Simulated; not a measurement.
Reactions of CH7InOSSi, SMILES `[CH3][In]([SH])[SiH2]O`.

Calculated with an electronic-structure code (gas phase, PBE0-D4/def2-TZVP geometries, no zero-point term in ΔE). CCSD(T)/CBS adds triple-zeta CCSD(T) − MP2 to the extrapolated MP2 energy (def2 sets, frozen cores). This one scheme is used for every species, atoms too. Functionals use def2-TZVPP. Open shells (•) are unrestricted, without spin–orbit coupling. Spin–orbit coupling would lower the free atoms: a little for C, O, S, Si; strongly for In. Elements past krypton have def2 core potentials. Bonds to Br, Ga, In are less sure, by a few kJ/mol each and by 10 to 20 or more in all where they break to atoms, as the def2 sets lack core-valence functions. Scalar relativity is left out up to krypton. One conformer a species, not always the lowest.

```csv
reaction,HF/CBS(def2) (kcal/mol),B2PLYP (kcal/mol),CCSD/CBS(def2) (kcal/mol),CCSD(T)/CBS(def2) (kcal/mol)
`[CH3][In]([SH])[SiH2]O` + CH₃OH → `C[O][In]([CH3])[SH]` + `O[SiH3]`,-4.2,-2.7,-2.1,-2.4
`[CH3][In]([SH])[SiH2]O` → `O[SiH]` + `[CH3][InH][SH]`,44.7,47.4,49.1,49.6
`[CH3][In]([SH])[SiH2]O` → C• + 7 H• + In• + O• + S• + Si•,670.5,908.2,915.3,928.6
`[CH3][In]([SH])[SiH2]O` + `CN[SiH2]Cl` → `CN([SiH2]O)[SiH2]Cl` + `[CH3][InH][SH]`,-12.3,-9.6,-10.5,-10.6
`[CH3][In]([SH])[SiH2]O` + H₂S → `[CH3][In]([SH])[SH]` + `O[SiH3]`,-21.8,-18.1,-17.9,-17.8
`[CH3][In]([SH])[SiH2]O` + H₂ → `[CH3][InH][SH]` + `O[SiH3]`,-7.6,-0.2,0.2,1.5
`[CH3][In]([SH])[SiH2]O` + `N=C=O` → `O=C=N[SiH2]O` + `[CH3][InH][SH]`,-27.7,-20.7,-20.6,-19.6
`[CH3][In]([SH])[SiH2]O` + `[NH2][GaH][OH]` → `[NH2][GaH][O][SiH2]O` + `[CH3][InH][SH]`,-33.6,-27.6,-27.5,-26.9
`[CH3][In]([SH])[SiH2]O` + `N#CN` → `N#CN[SiH2]O` + `[CH3][InH][SH]`,-16.8,-12.5,-12.3,-11.9
`[CH3][In]([SH])[SiH2]O` + HBr → `[CH3][In]([SH])[Br]` + `O[SiH3]`,-37.6,-30.7,-30.8,-30.2
```

Largest T1 diagnostic: 0.018, for `N=C=O`.

Wall-clock times of runs on species here (2 to 14 atoms): PBE0-D4/def2-TZVPP single point (19 runs), 0.05 to 8.6 s each on 2 to 4 threads, plus one NVIDIA H100 GPU for 3 of the runs; PBE0-D4/def2-TZVP vibrational analysis (16 runs), 0.15 s to 5 min each on 2 to 4 threads, plus one NVIDIA H100 GPU for one of the runs. They ran on various AMD EPYC, Arm Neoverse and Intel Xeon processors (where recorded). Some hosts and some GPUs were shared with other jobs. The program was a development build.
